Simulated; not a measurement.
Computed with an electronic-structure code on PBE0-D4/def2-TZVP structures; ΔE is electronic, products minus reactants. CBS: MP2 limit from def2 TZ/QZ plus the TZ coupled-cluster correction, frozen cores. DFT in def2-TZVPP. Each species was taken in one conformer, which may not be the lowest.

Reaction (ligand exchange at a B–C bond): `BCCCO` + `CC(C)N` → `BNC(C)C` + `CCCO`

```json
{"level": "revPBE-D4", "ΔE (kcal/mol)": "-37.7"}
{"level": "B97M-V", "ΔE (kcal/mol)": "-37.1"}
{"level": "r2SCAN0-D4", "ΔE (kcal/mol)": "-37.8"}
{"level": "HF/CBS(def2)", "ΔE (kcal/mol)": "-36.7"}
```

**Question.** What does CCSD(T)/CBS give? (Estimate.)

**Answer.** The program gave: -37.6 kcal/mol. The listed levels differ from it by -0.1, 0.5, -0.2, 0.9 kcal/mol.

Largest T1 diagnostic among the species: 0.011.

In def2-TZVPP, CCSD(T) changes the Hartree–Fock value by −1.3 kcal/mol (the triples alone add −0.4 kcal/mol) and MP2 changes it by −1.7 kcal/mol. From BLYP to BHLYP (50 % exact exchange), in def2-TZVPP and without D4, ΔE moves by +0.9 kcal/mol.

CCSD(T)/CBS has its own doubt, a few kJ/mol and more with outer-core shells, so smaller differences from it don't rank the levels.

Wall times of runs on species here (12 to 15 atoms): revPBE-D4/def2-TZVPP single point (4 runs), 1.2 to 2.3 s each; PBE0-D4/def2-TZVP vibrational analysis (4 runs), 1.7 to 2.9 min each. They ran on 2 to 4 threads of Arm Neoverse V2 or Intel Xeon 6975P-C (where recorded). Some hosts were shared, and the program was a development build.
